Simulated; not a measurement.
Results of a calculation; reference values are marked as such.
Ag30+, 17 electrons, occupied as [He] 2s2 2p4 3s2 3p5 4s2 (not the ground configuration).

Level of theory: scalar-relativistic Kohn-Sham, BLYP, spin-polarised, spherical densities, point nucleus; open shells are filled with parallel spins first (spin-orbit coupling, left out, can overturn this in heavy ions) (a radial shooting solver on a logarithmic mesh with Libxc functionals).

Energy parts (eV):
part                       energy
total                 -118958.958
kinetic                124436.848
electron-nucleus      -259173.254
Hartree                 18198.265
exchange-correlation    -2420.817

Orbitals (lengths in bohr, moments of r in powers of bohr; r(max) is where P^2 peaks):
| orbital | occ. | eigenvalue (eV) | r(max) | <r> | <r^4> |
|---|---|---|---|---|---|
| 1s up | 1 | -27269.39 | 0.02015 | 0.03109 | 4.428e-06 |
| 1s down | 1 | -27249.81 | 0.02015 | 0.03107 | 4.417e-06 |
| 2s up | 1 | -5473.998 | 0.1123 | 0.1316 | 0.0006992 |
| 2s down | 1 | -5443.949 | 0.1125 | 0.1318 | 0.0007053 |
| 2p up | 3 | -5132.678 | 0.08942 | 0.1141 | 0.0004838 |
| 2p down | 1 | -5096.685 | 0.08959 | 0.1144 | 0.0004899 |
| 3s up | 1 | -2013.898 | 0.3042 | 0.3231 | 0.02065 |
| 3s down | 1 | -2004.778 | 0.3048 | 0.3239 | 0.02087 |
| 3p up | 3 | -1901.569 | 0.2914 | 0.3123 | 0.01923 |
| 3p down | 2 | -1891.521 | 0.2923 | 0.3133 | 0.01949 |
| 4s up | 1 | -1014.450 | 0.6197 | 0.6205 | 0.2566 |
| 4s down | 1 | -1011.910 | 0.6214 | 0.6220 | 0.2591 |

The highest occupied level is 4s down at -1011.9 eV. Spin moment in Bohr magnetons: 3. The density falls to 0.001 e/bohr^3 at r = 1.33 bohr. Summed over all electrons, <r^2> = 1.776 bohr^2, which gives a Langevin (diamagnetic) susceptibility term of -1.41 x 10^-6 cm^3/mol.

Run on one thread of a shared host, so times are rough (AMD EPYC 7R43 64-Core Processor): 0.12 s of CPU time, 0.12 s wall, 13 iterations on 2476 mesh points.
